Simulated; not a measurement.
`O[Si]1(F)CS1` + H₂ → `O[SiH]1CS1` + H–F at 700 K and 1 bar (hydrogenolysis of the Si–F bond).

Gas-phase electronic energies from the program, PBE0-D4/def2-TZVP geometries. CBS: MP2 limit from def2 TZ/QZ plus the TZ coupled-cluster correction, frozen cores. This one scheme is used for every species. One conformer a species, not always the lowest.

| species | CCSD(T)/CBS energy (Eh) | H − E (kJ/mol) | S (J/(mol·K)) |
| --- | --- | --- | --- |
| `O[Si]1(F)CS1` | -901.80160 | 188.6 | 425.4 |
| H₂ | -1.17544 | 46.8 | 155.3 |
| `O[SiH]1CS1` | -802.53827 | 196.8 | 398.6 |
| H–F | -100.39570 | 45.2 | 198.5 |

H − E and S are ideal-gas, rigid-rotor, harmonic terms from PBE0-D4/def2-TZVP, for one conformer and one mirror image of each species. For small species the MP2-based limit differs from directly extrapolated CCSD(T) by up to some mEh (0.8 for H₂); such offsets cancel only in part. 1 Eh = 2625.50 kJ/mol, R = 8.31446 J/(mol·K).

Problem. By hand: ΔE, ΔH, ΔS and ΔG.

Solution. ΔE = (-802.53827) + (-100.39570) − (-901.80160) − (-1.17544) = 0.04307 Eh = 113.1 kJ/mol. Δ(H − E) = 196.8 + 45.2 − 188.6 − 46.8 = 6.6, so ΔH = 119.7 kJ/mol. ΔS = 398.6 + 198.5 − 425.4 − 155.3 = 16.4 J/(mol·K). ΔG = 119.7 − 700 × (16.4)/1000 = 108.2 kJ/mol.

Problem. By hand: the equilibrium constant, and the temperature at which ΔG would vanish if ΔH and ΔS stayed fixed.

Solution. log₁₀ K = −ΔG/(RT ln 10) = -8.1. ΔG = 0 at ΔH/ΔS = 7299 K, far beyond where these terms or the molecules hold.

ΔH outweighs TΔS. A doubt of 5 kJ/mol in ΔE shifts log₁₀ K by 0.4 here. Other conformers and mirror images would add mixing entropy, several J/(mol·K) or more a flexible species. These are equilibria of isolated gas molecules and say nothing of rates. Largest T1 diagnostic: 0.012 (customary marks: 0.02 for closed shells, 0.045 for open ones).

Wall-clock times of runs on species here (2 to 8 atoms): PBE0-D4/def2-TZVP relaxation (4 runs), 0.15 to 43 s each; PBE0-D4/def2-TZVP vibrational analysis (4 runs), 0.15 s to 2.7 min each. They ran on 2 threads of Arm Neoverse V2 (where recorded). Some hosts were shared, and the program was a development build.
